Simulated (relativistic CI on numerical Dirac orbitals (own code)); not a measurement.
## What each ingredient does to the levels of Rf20+

Base calculation: Dirac-Coulomb-Breit CI, separate exchange-only KLI orbitals for each configuration, model QED (radiative potential, 1s self-energy scaled to tabulated hydrogen-like ionisation energies), unscaled Slater integrals.

Configuration list (outside the closed core [Xe] 4f14 5d10): 5f⁴6s², 5f⁶, 5f⁵6s, 5f³6s²6p, 5f⁴6s6p, 5f⁵6p, 5f³6s6p², 5f³6s²5g, 5f³6s²6d, 5f²6s²6p6d, 5f³6s²7s, 5f³6s²7d, 5f³6s²8s, 5f²6s²6p², 5f6s²6p³, 5f²6s6p³, 5f6s²5g6p², 5f6s²6p²6d, 5f6s²6p²7s. Double excitations out of closed p, d and f shells are left out; levels of such configurations are missing from the list, as are those of other unlisted configurations, and high levels can miss mixing partners.

Variants: (1) configuration mixing switched off; (2) one mean potential for all configurations. Shifts of the energy above 5f⁴6s² ⁵I4, in cm⁻¹, for the lowest level and the first level of each name with at least 55 % of one term (blank where a level changes its place among those of its configuration and J or its character, or is not in the variant):

```csv
Level,Base,Δ(1),Δ(2)
5f⁴6s² ⁵I4,0.0,0.0,0.0
5f⁴6s² ⁵I5,22752.9,-490.4,+162.6
5f⁴6s² ⁵I6,36185.9,-363.6,+178.8
5f⁴6s² ⁵F1,37632.3,+884.0,+114.7
5f⁴6s² ³K6,59633.1,-123.1,+242.1
5f⁴6s² ⁵D1,75429.6,+722.4,+46.7
5f⁴6s² ³P1,79135.6,+605.3,+241.0
5f⁴6s² ³L8,84140.6,-14.4,+227.8
5f⁴6s² ³M9,84219.3,-209.2,+210.2
5f⁴6s² ³I6,88780.7,+473.1,+219.4
5f⁴6s² ³M10,99945.6,-687.3,+186.6
5f⁴6s² ³L9,115765.2,-663.9,+373.4
```

At this charge transitions that keep the count of f electrons are usually good to a few per cent. Terms inside the open d or f shell come out 10 to 20 % too wide with unscaled integrals. Levels that differ in their count of f electrons can be misplaced by several ten thousand cm⁻¹, since the correlation energy of f electrons is missing or only estimated; rates across such gaps can be off by orders of magnitude.

Ionisation energy from one configuration of each of the two ions, the ground ones as tabulated or assumed: base 442.455 eV.

LS names give the leading component of a level, which can be under half, so a name can repeat, a term be missing and a line seem to break the LS rules.

Cost: 3 timed runs behind this took 12 to 14 s of wall time each, on one thread of AMD EPYC 7R43 (Zen 3). The hosts were shared with other jobs, which can slow a run.
